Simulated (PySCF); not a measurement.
An unknown is described by computed data only.

Formula: C6H7Ga.

* Dipole: 0.97 D [CAM-B3LYP/def2-SVPD]
* NMR, other nuclei: isotropic shieldings of nuclei other than C and H, by class: 1134 (1 Ga) ppm [GIAO B3LYP/pcSseg-1 (pcSseg-2 on Ga)]
* 13C NMR: chemical shifts (computed TMS as zero) by class: 155.8 (1 C), 145.0 (2 C), 137.9 (1 C), 133.9 (2 C) ppm [GIAO B3LYP/pcSseg-1 (pcSseg-2 on Ga)]
* Rotational structure: rotational constants A, B, C: 5.467, 0.976, 0.828 GHz [PBE0-D3(BJ)/def2-SVP]
* XPS: C1s 289.7, C1s 290.2 (×2), C1s 290.2 (×2), C1s 290.3 eV [ΔSCF SCAN, pcX-2 on the ionised atom, pcseg-1 elsewhere, spin-free X2C]
* UV, first state: lowest singlet excitation: 4.97 eV (250 nm, f = 0.001) [TDDFT CAM-B3LYP/def2-SVPD]
* Couplings: largest of the computed one-bond spin–spin couplings (means over like bonds): 13C–1H +154.3 (×2), 13C–1H +153.2 (×2), 13C–1H +152.8, 13C–13C +54.3 (×2), 13C–13C +52.3 (×2), 13C–13C +45.6 (×2) Hz [PBE/pcJ-1 (pcSseg-1 on Ga), spin–dipole term left out]
* Polarisability: 98.9 au [CAM-B3LYP/def2-SVPD]
* UV, strongest line: among the 15 lowest singlet transitions: S13 at 7.30 eV (170 nm, f = 0.597) [TDDFT CAM-B3LYP/def2-SVPD]
* Triplet: lowest triplet excitation (Tamm–Dancoff): 3.87 eV [TDA CAM-B3LYP/def2-SVPD]

Gas-phase values; electronic properties from PySCF, density fitting. Levels stand in brackets. One conformer (not necessarily the lowest) at the PBE0-D3(BJ)/def2-SVP geometry, without solvent, vibrations or thermal averaging. The calculation (core ionisation apart) is non-relativistic and has no spin–orbit coupling, an omission that weighs most on gallium. NMR classes are plain means over equivalent atoms (diastereotopic ones count apart unless rotation or inversion swaps them), as if these changed places fast.

**Question.** Propose a structure and show how it fits.

**Answer.** 6 carbons fall into 4 classes; from least to most shielded: carbon bonded to 2 C and Ga (155.8 ppm), carbon bonded to 2 C and H (145.0 ppm, 2 C), carbon bonded to 2 C and H (137.9 ppm), carbon bonded to 2 C and H (133.9 ppm, 2 C). The other shieldings belong to: 1134 ppm, gallium bonded to C and 2 H. The couplings run between: +154.3 Hz, carbon bonded to 2 C and H and its hydrogen (with 1 like pair); +153.2 Hz, carbon bonded to 2 C and H and its hydrogen (with 1 like pair); +152.8 Hz, carbon bonded to 2 C and H and its hydrogen; +54.3 Hz, carbon bonded to 2 C and H and carbon bonded to 2 C and H (with 1 like pair); +52.3 Hz, carbon bonded to 2 C and H and carbon bonded to 2 C and H (with 1 like pair); +45.6 Hz, carbon bonded to 2 C and Ga and carbon bonded to 2 C and H (with 1 like pair). The core levels belong to: C1s 289.7 eV, carbon bonded to 2 C and Ga; C1s 290.2 eV, carbon bonded to 2 C and H; C1s 290.2 eV, carbon bonded to 2 C and H; C1s 290.3 eV, carbon bonded to 2 C and H. No core level of Ga was computed. The hole state at 289.7 eV has ⟨S²⟩ = 0.84 against 0.75, so that value is less sure. The hole state at 290.2 eV has ⟨S²⟩ = 0.83 against 0.75, so that value is less sure. The hole state at 290.2 eV has ⟨S²⟩ = 0.83 against 0.75, so that value is less sure. The hole state at 290.3 eV has ⟨S²⟩ = 0.83 against 0.75, so that value is less sure. The optimised geometry has point group C2v and is an asymmetric top. Structure: `[H][Ga]([H])[c]1ccccc1` (GaH2Ph). The assignments are read from this structure; whether some other isomer fits the data as well wasn't checked. NMR values of atoms bound to Ga lack the spin–orbit term that these neighbours bring.

Time and hardware: 5 timed runs behind this (inputs of 14 atoms) needed 50 s to 3.2 min of wall time each (median 95 s), on one thread of Arm Neoverse N1. Of these: B3LYP/pcSseg-1 Ga:pcSseg-2 NMR shielding, 50 s; PBE/pcJ-1 Ga:pcSseg-1 indirect spin-spin coupling, 74 s; TDDFT CAM-B3LYP/def2-SVPD, 2 min; PBE0-D3(BJ)/def2-SVP geometry optimisation, 3.2 min. The times give a sense of scale, and aren't a controlled comparison. The hosts were shared with other jobs.
